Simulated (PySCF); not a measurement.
Predicted microwave data (PBE0/pcSseg-1 in PySCF (dipole) on a GFN2-xTB geometry, gas phase) for one isomer of C6H9ClO2Si:

* Rotational constants: A = 1447, B = 694.1, C = 606.2 MHz
* Dipole components: |μa| = 5.02 D, |μb| = 2.06 D, |μc| = 0.27 D
* Inertial defect: -243.74 u·Å²
* κ: -0.79

Problem. Which structure is it? (One computed conformer of each.)
A. `[CH3:1][O:2][SiH2:3][C:4](=[O:5])[C:6]#[C:7][CH2:8][CH2:9][Cl:10]` with C1–O2–Si3–C4 49°, O2–Si3–C4–O5 -44°, C7–C8–C9–Cl10 179°
B. `[CH3:1][C:2]([CH3:3])=[C:4]([CH:5]=[O:6])[C:7](=[O:8])[SiH2:9][Cl:10]` with C2–C4–C5–O6 -160°, C2–C4–C7–O8 -33°, C4–C7–Si9–Cl10 -50°
C. `[CH3:1]/[C:2]([CH:3]=[O:4])=[C:5](/[CH:6]=[O:7])[CH2:8][SiH2:9][Cl:10]` with C1–C2–C3–O4 3°, C2–C5–C6–O7 -156°, C2–C5–C8–Si9 134°, C5–C8–Si9–Cl10 -147°

Solution. B. It is CC(C)=C(C=O)C(=O)[SiH2]Cl, an asymmetric top, point group C1. The candidates at the same level (rigid rotor, commonest isotopes):

| SMILES | A (MHz) | B (MHz) | C (MHz) | μa (D) | μb (D) | μc (D) | Δ (u·Å²) | point group | rotor |
| --- | --- | --- | --- | --- | --- | --- | --- | --- | --- |
| C/C(C=O)=C(/C=O)C[SiH2]Cl | 1783 | 482.2 | 399.2 | 1.61 | 0.84 | 1.57 | -65.56 | C1 | asymmetric top |
| CO[SiH2]C(=O)C#CCCCl | 3707 | 241.1 | 233.1 | 0.11 | 1.05 | 0.29 | -63.83 | C1 | near-prolate asymmetric top |
| CC(C)=C(C=O)C(=O)[SiH2]Cl | 1447 | 694.1 | 606.2 | 5.02 | 2.06 | 0.27 | -243.74 | C1 | asymmetric top |

`CO[SiH2]C(=O)C#CCCCl` has A 156 % too high; `C/C(C=O)=C(/C=O)C[SiH2]Cl` has C 34 % too low. No structure here is proved a minimum.

Run times: 3 timed runs behind this (PBE0/pcSseg-1 NMR shielding; inputs of 19 atoms) took 1.9 to 3.2 min of wall time each, on one thread of Arm Neoverse N1 or Intel Xeon at 2.5 GHz. The hosts were shared with other jobs, which can slow a run.
